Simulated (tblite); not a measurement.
Parent: `[CH3:1][PH:2][c:3]1[cH:4][cH:5][cH:6][cH:7][c:8]1[PH2:9]` with C1–P2–C3–C4 4°, C7–C8–P9–H 96° and 3°, C7H10P2.

Structures optimised with GFN2-xTB, isolated species. One conformer each, not checked by frequencies here.

```tsv
coordinate of the parent	value
C1–P2	1.850 Å
P2–C3	1.825 Å
C3–C4	1.384 Å
C4–C5	1.388 Å
C5–C6	1.384 Å
C6–C7	1.387 Å
C7–C8	1.383 Å
C8–P9	1.821 Å
C3–C8	1.399 Å
C1–P2–C3	102.3°
P2–C3–C4	128.5°
P2–C3–C8	111.6°
C4–C3–C8	119.8°
C3–C4–C5	119.5°
C4–C5–C6	120.6°
C5–C6–C7	120.3°
C6–C7–C8	119.4°
C7–C8–P9	126.1°
C3–C8–C7	120.4°
C3–C8–P9	113.4°
```

Question: How does the shared frame change in `[CH3:1][P@H:2](=[S:3])[c:4]1[cH:5][cH:6][cH:7][cH:8][c:9]1[PH2:10]` with C1–P2–C4–C5 39°, C8–C9–P10–H 121° and 27°, C7H10P2S? Atoms pair as C1 = C1, P2 = P2, C3 = C4, C4 = C5, C5 = C6, C6 = C7, C7 = C8, C8 = C9, P9 = P10 (parent first).

Answer: 
```
  parent   relative  value in the relative  change
   C1–P2      C1–P2                1.831 Å  -0.019
   P2–C3      P2–C4                1.813 Å  -0.012
   C3–C4      C4–C5                1.388 Å  +0.004
   C4–C5      C5–C6                1.383 Å  -0.005
   C5–C6      C6–C7                1.386 Å  +0.002
   C6–C7      C7–C8                1.383 Å  -0.004
   C7–C8      C8–C9                1.390 Å  +0.007
   C8–P9     C9–P10                1.825 Å  +0.004
   C3–C8      C4–C9                1.397 Å  -0.002
C1–P2–C3   C1–P2–C4                 107.2°    +4.9
P2–C3–C4   P2–C4–C5                 120.0°    -8.5
P2–C3–C8   P2–C4–C9                 119.4°    +7.8
C4–C3–C8   C5–C4–C9                 120.3°    +0.5
C3–C4–C5   C4–C5–C6                 120.1°    +0.6
C4–C5–C6   C5–C6–C7                 119.8°    -0.8
C5–C6–C7   C6–C7–C8                 120.3°     0.0
C6–C7–C8   C7–C8–C9                 120.5°    +1.1
C7–C8–P9  C8–C9–P10                 121.8°    -4.3
C3–C8–C7   C4–C9–C8                 118.9°    -1.5
C3–C8–P9  C4–C9–P10                 119.2°    +5.8
```

Of the parent's bonds, C1–P2 changes most (-0.019 Å). Bonds of the relative outside the shared frame: P2=S3 1.935 Å.

The numbers are calculated, not measured.

One of the runs behind this, the GFN2-xTB geometry optimisation (20 atoms in its input), took 1.3 s (wall time) on one thread of Arm Neoverse V1, with a peak memory of 0.18 GiB. The host was shared with other jobs, which can slow a run.
